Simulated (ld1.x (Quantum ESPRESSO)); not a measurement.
**Pseudopotential generation for Ag (Z = 47): RRKJ, PBEsol, scalar-relativistic.**

```
Element                 : silver (Ag)
Generator               : ld1.x (Quantum ESPRESSO) 7.5
Type                    : norm-conserving RRKJ (Kleinman–Bylander form)
Functional              : PBEsol
Relativity              : scalar-relativistic
Frozen core             : [Ar] 3d10 4s2
Valence charge          : 17
Reference configuration : 4p6 4d10 5s0.75 5p0.25
Partial waves           : 5s (bound): rc 2.65 bohr; 4p (bound): rc 0.35 bohr; 4d (bound): rc 1.25 bohr
Local potential         : all-electron potential smoothed inside 0.45 bohr (lloc = -1)
Core correction         : none
rho0                    : 0.001
```

Occupied shells without a wave of their own: 5p. They enter only through the test configuration that unscreens the potential.

All-electron outer shells of the reference configuration (PBEsol, scalar-relativistic, ld1.x):

| shell | level (eV) | outermost node (bohr) | outermost maximum (bohr) |
| --- | --- | --- | --- |
| 3d | -359.04 | – | 0.27 |
| 4s | -95.54 | 0.44 | 0.82 |
| 4p | -59.09 | 0.44 | 0.87 |
| 4d | -8.01 | 0.43 | 1.04 |
| 5s | -4.81 | 1.11 | 2.46 |
| 5p | -0.97 | 1.25 | 3.71 |

(1) Does this generation succeed?

Results:

(1) No. ld1.x (Quantum ESPRESSO) 7.5 stopped with "compute_chi: chi too large beyond r_c": the function χ = (ε − T − V_loc)φ does not vanish beyond the cutoff radius. The 4p radius of 0.35 bohr lies inside the outermost node of the all-electron wave at 0.44 bohr.

Cost: the calculation behind this lasted 0.14 s of wall time on one thread (processor not recorded).
